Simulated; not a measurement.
Reaction (ligand exchange at the Si–C bond): `F[SiH2]C#C[SiH2]Cl` + `C[NH][GeH2][Cl]` → `C[N]([SiH2]Cl)[GeH2][Cl]` + `C#C[SiH2]F`

Computed with an electronic-structure code on PBE0-D4/def2-TZVP structures; ΔE is electronic, products minus reactants. CCSD(T)/CBS adds triple-zeta CCSD(T) − MP2 to the extrapolated MP2 energy (def2 sets, frozen cores). This one scheme is used for every species. DFT in def2-TZVPP. B3LYP here is the variant with VWN-RPA as its local correlation; programs differ in this. For Ge outer-core shells are correlated without core-valence functions, which leaves a few kJ/mol of doubt a bond. Scalar relativity is left out up to krypton. One conformer a species, not always the lowest.

(1) Is it downhill or uphill in electronic energy at CCSD(T)/CBS, and by how much? (Best estimate.)

(2) What do these levels give: B3LYP-D4, B2PLYP, r2SCAN, MP2/def2-TZVPP, HF/CBS(def2), MP2/CBS(def2)? (An estimate is asked.)

Largest T1 diagnostic among the species: 0.012.

Results:

(1) Computed: Downhill: ΔE = -36.0 kJ/mol.

(2) Computed: B3LYP-D4 -32.9, B2PLYP -28.5, r2SCAN -27.1, MP2/def2-TZVPP -37.2, HF/CBS(def2) -28.2, MP2/CBS(def2) -37.0 kJ/mol.

The D4 term adds −10.9 kJ/mol with B3LYP and −6.1 kJ/mol with PBE0; it sums over pairs of atoms, weighted by their polarisabilities, and B3LYP, whose exchange is more repulsive, gets the larger term. From PBE to PBE0 (25 % exact exchange), in def2-TZVPP and without D4, ΔE moves by −4.2 kJ/mol. In def2-TZVPP, CCSD(T) changes the Hartree–Fock value by −8.7 kJ/mol (the triples alone add −0.7 kJ/mol) and MP2 changes it by −9.7 kJ/mol.

Wall times of runs on species here (7 to 13 atoms): PBE0-D4/def2-TZVPP single point (4 runs), 2.3 to 5.5 s each on 2 to 4 threads, plus one NVIDIA H100 GPU for one of the runs; PBE0-D4/def2-TZVP vibrational analysis (3 runs), 1.8 to 4.4 min each on 2 to 4 threads. They ran on various AMD EPYC and Intel Xeon processors (where recorded). Some hosts and some GPUs were shared, and the program was a development build.
